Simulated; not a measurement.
Question: All-electron atom: the thorium ion Th4+ in [Rn]. Method: scalar-relativistic Kohn-Sham, PBE, spin-polarised, spherical densities, point nucleus; computed with a radial shooting solver on a logarithmic mesh with Libxc functionals. Some entries of the table are withheld. Estimate them.

| orbital | occ. | eigenvalue (hartree) | <r^2> (bohr^2) | r(max) (bohr) |
|---|---|---|---|---|
| 1s | 2 | -4046.007 | (1) | 0.008437 |
| 2s | 2 | -751.2640 | 0.004166 | 0.04991 |
| 2p | 6 | (2) | 0.003689 | 0.04243 |
| 3s | 2 | -189.2151 | 0.02669 | 0.1411 |
| 3p | 6 | (3) | 0.02843 | 0.1434 |
| 3d | 10 | -124.3476 | 0.02364 | 0.1171 |
| 4s | 2 | -48.49672 | 0.1240 | 0.3148 |
| 4p | 6 | -37.30591 | 0.1442 | 0.3356 |
| 4d | 10 | -25.72970 | 0.1581 | 0.3390 |
| 4f | 14 | -13.33621 | 0.1609 | 0.2963 |
| 5s | 2 | -11.63455 | 0.5427 | 0.6595 |
| 5p | 6 | -8.22570 | 0.6902 | 0.7325 |
| 5d | 10 | -4.55936 | 0.9761 | 0.8336 |
| 6s | 2 | -2.88192 | 2.557 | 1.407 |
| 6p | 6 | -2.02295 | 3.647 | 1.657 |

Answer: 
(1) 1s <r^2> (bohr^2): 0.0002779
(2) 2p eigenvalue (hartree): -628.5480
(3) 3p eigenvalue (hartree): -154.9704

The run behind this took 0.32 s of wall time on one thread (processor not recorded).
